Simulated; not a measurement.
Cost and result up the ladder for Cu(SMe2)(N(SiH3)2) (C2H12CuNSSi2) (19 atoms). The state is a singlet with charge 0. Geometry: r2SCAN-D4/def2-SVP.

Cartesian coordinates in Å:
```
Cu 0.227 0.439 0.323
S 2.212 0.072 -0.425
C 2.008 0.080 -2.235
C 2.477 -1.709 -0.146
H 1.180 -0.578 -2.536
H 2.948 -0.234 -2.712
H 1.777 1.114 -2.525
H 1.632 -2.294 -0.537
H 3.419 -2.019 -0.622
H 2.551 -1.854 0.940
N -1.490 0.702 0.902
Si -2.650 -0.305 0.128
Si -1.754 1.847 2.160
H -3.315 -1.298 1.042
H -1.981 -1.115 -0.951
H -3.764 0.454 -0.540
H -2.761 2.906 1.800
H -0.473 2.558 2.489
H -2.244 1.235 3.445
```

The program on 4 threads of Arm Neoverse V1 on a shared host. Times are rough, and most runs start from the orbitals of an earlier one. PBE0-D4/def2-TZVPD serves as the yardstick here, not as an exact answer. Differences are given only for rows in sets of like size (and for xTB, whose basis is part of the method), since another set adds its own error. Binding counts from free atoms at the same level (Cu doublet, S triplet, C triplet, H doublet, N quartet, Si triplet; other spins of the atoms weren't run), without zero-point energy or a counterpoise term.

The 6-31G sets use Cartesian d functions. LC-ωPBE has ω = 0.4 bohr⁻¹. B3LYP takes the VWN-RPA correlation. Correlated methods freeze 27 core orbitals. The rows differ in basis, and correlated rows in double-zeta sets carry the largest basis error.

Correlated methods converge slowly with the basis, most of all in double-zeta sets.

```json
{"level": "B3LYP-D4/6-31G", "functions": "119", "wall time": "3.2 s", "binding energy per atom (eV)": "3.26", "difference from PBE0-D4/def2-TZVPD (eV)": "–"}
{"level": "PBE-D4/def2-SVP", "functions": "187", "wall time": "3.4 s", "binding energy per atom (eV)": "3.47", "difference from PBE0-D4/def2-TZVPD (eV)": "–"}
{"level": "PBE0-D4/def2-SVP", "functions": "187", "wall time": "4.8 s", "binding energy per atom (eV)": "3.41", "difference from PBE0-D4/def2-TZVPD (eV)": "–"}
{"level": "revPBE-D4/def2-TZVP", "functions": "321", "wall time": "6 s", "binding energy per atom (eV)": "3.39", "difference from PBE0-D4/def2-TZVPD (eV)": "-0.02"}
{"level": "PBE-D4/def2-TZVP", "functions": "321", "wall time": "6.5 s", "binding energy per atom (eV)": "3.45", "difference from PBE0-D4/def2-TZVPD (eV)": "0.04"}
{"level": "LC-ωPBE/def2-TZVP", "functions": "321", "wall time": "8 s", "binding energy per atom (eV)": "3.39", "difference from PBE0-D4/def2-TZVPD (eV)": "-0.02"}
{"level": "PBE-D4/def2-TZVPD", "functions": "399", "wall time": "11 s", "binding energy per atom (eV)": "3.45", "difference from PBE0-D4/def2-TZVPD (eV)": "0.05"}
{"level": "MP2/def2-TZVP", "functions": "321", "wall time": "13 s", "binding energy per atom (eV)": "3.31", "difference from PBE0-D4/def2-TZVPD (eV)": "-0.09"}
{"level": "PBE0-D4/def2-TZVP", "functions": "321", "wall time": "13 s", "binding energy per atom (eV)": "3.40", "difference from PBE0-D4/def2-TZVPD (eV)": "0.00"}
{"level": "r2SCAN-D4/def2-TZVP (with forces)", "functions": "321", "wall time": "15 s", "binding energy per atom (eV)": "3.44", "difference from PBE0-D4/def2-TZVPD (eV)": "0.03"}
{"level": "r2SCAN-D4/def2-TZVPD", "functions": "399", "wall time": "19 s", "binding energy per atom (eV)": "3.44", "difference from PBE0-D4/def2-TZVPD (eV)": "0.03"}
{"level": "PBE0-D4/def2-TZVPD", "functions": "399", "wall time": "21 s", "binding energy per atom (eV)": "3.41", "difference from PBE0-D4/def2-TZVPD (eV)": "0.00"}
{"level": "CCSD(T)/def2-SVP", "functions": "187", "wall time": "1.8 min", "binding energy per atom (eV)": "3.22", "difference from PBE0-D4/def2-TZVPD (eV)": "–"}
```
